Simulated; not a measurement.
The numbers below are computed, except where a source is named.
Q: Coulomb parameter of the 5f shell of the americium ion Am2+ in the model configuration [Rn] 5f6 7s1, as a second difference U = [E(n + 0.25) + E(n - 0.25) - 2 E(n)] / (0.25)^2 with all orbitals relaxed. "Bare": the charge of the atom changes with n. "Screened": the 7s shell takes up the change at fixed total charge, which measures U(5f,5f) + U(7s,7s) - 2 U(5f,7s). Level of theory: Dirac Kohn-Sham, BLYP, spin-unpolarised, spherical densities, point nucleus; open shells are shared between the two j in proportion to 2j + 1 (a radial shooting solver on a logarithmic mesh with Libxc functionals). Estimate both.

A: U(bare) = 13.333 eV, U(screened by 7s) = 3.883 eV.

Cost: 5 timed runs behind this took 0.2 to 0.21 s of wall time each (median 0.21 s), on one thread (processor not recorded).
